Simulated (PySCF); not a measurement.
Isomers of C7H10, from PBE0-D3(BJ)/def2-SVP geometry optimisation, gas phase in PySCF. One conformer each, no zero-point energy, no frequencies.

Question: Which is lowest in electronic energy at this level?
A. `[CH2:1]=[C:2]1[CH:3]=[C:4]1[CH2:5][CH2:6][CH3:7]` with C3–C4–C5–C6 0°, C4–C5–C6–C7 180°: A = 9638, B = 1125, C = 1026 MHz, dipole 2.74 D
B. `[CH:1]#[C:2]/[CH:3]=[C:4](/[CH3:5])[CH2:6][CH3:7]` with C3–C4–C6–C7 96°: A = 3706, B = 1881, C = 1355 MHz, dipole 1.20 D
C. `[CH:1]#[C:2][CH:3]1[CH2:4][CH2:5][CH2:6][CH2:7]1` with C2–C3–C4–C5 119°, C3–C4–C5–C6 29°, C4–C5–C6–C7 -43°, C5–C6–C7–C3 40° (cyclopentylacetylene): A = 5741, B = 1844, C = 1580 MHz, dipole 0.93 D
D. `[CH2:1]=[CH:2]/[CH:3]=[CH:4]\[CH2:5][CH:6]=[CH2:7]` with C1–C2–C3–C4 180°, C3–C4–C5–C6 -114°, C4–C5–C6–C7 -116°: A = 9255, B = 1029, C = 981.6 MHz, dipole 0.15 D
E. `[CH2:1]=[CH:2][C@@:3]12[CH2:4][C@@H:5]1[C@@H:6]2[CH3:7]` with C1–C2–C3–C4 170°: A = 4330, B = 2189, C = 1690 MHz, dipole 0.46 D

Answer: C. That is cyclopentylacetylene, `C#CC1CCCC1`, 3.3 kcal/mol below the next.

| SMILES | mapped SMILES | E (Eh) | relative (kcal/mol) | relative (kJ/mol) | dipole (D) |
| --- | --- | --- | --- | --- | --- |
| C#CC1CCCC1 | [CH:1]#[C:2][CH:3]1[CH2:4][CH2:5][CH2:6][CH2:7]1 | -272.18052 | 0.0 | 0.0 | 0.93 |
| C=C/C=C\CC=C | [CH2:1]=[CH:2]/[CH:3]=[CH:4]\[CH2:5][CH:6]=[CH2:7] | -272.17530 | 3.3 | 13.7 | 0.15 |
| C#C/C=C(/C)CC | [CH:1]#[C:2]/[CH:3]=[C:4](/[CH3:5])[CH2:6][CH3:7] | -272.16275 | 11.2 | 46.7 | 1.20 |
| C=C[C@@]12C[C@@H]1[C@@H]2C | [CH2:1]=[CH:2][C@@:3]12[CH2:4][C@@H:5]1[C@@H:6]2[CH3:7] | -272.15800 | 14.1 | 59.1 | 0.46 |
| C=C1C=C1CCC | [CH2:1]=[C:2]1[CH:3]=[C:4]1[CH2:5][CH2:6][CH3:7] | -272.13986 | 25.5 | 106.8 | 2.74 |

As drawn, the lowest has a C≡C bond, which the highest lacks; the highest has a three-membered ring and a C=C bond outside aromatic rings, which the lowest lacks.

Timing: 5 timed runs behind this (PBE0-D3(BJ)/def2-SVP geometry optimisation; inputs of 17 atoms) took 39 to 61 s of wall time each (median 53 s), on one thread of Arm Neoverse V1 (where recorded). Some hosts were shared with other jobs.
